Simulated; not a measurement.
`[F][AlH][GeH3]`. Charge 0, multiplicity 1.

Z-matrix (Å, degrees):
```
Ge
Al 1 2.469
H 1 1.540 2 111.5
H 1 1.542 2 110.5 3 118.6
H 1 1.538 2 112.6 3 -121.4
F 2 1.652 1 116.8 3 149.2
H 2 1.581 1 126.9 3 -31.6
```

Question: What are the harmonic wavenumbers in cm⁻¹ at PBE0-D4/def2-TZVP (finite differences of forces, unscaled)? (Estimate.)

Answer: Computed: 9i, 138, 313, 328, 423, 485, 652, 783, 836, 883, 885, 1940, 2127, 2136, 2148.

Wall-clock times of runs on this molecule (7 atoms): PBE0-D4/def2-TZVP relaxation, 11 s; PBE0-D4/def2-TZVP vibrational analysis, 54 s. They ran on 2 threads of AMD EPYC 7R13. The hosts were shared, and the program was a development build.
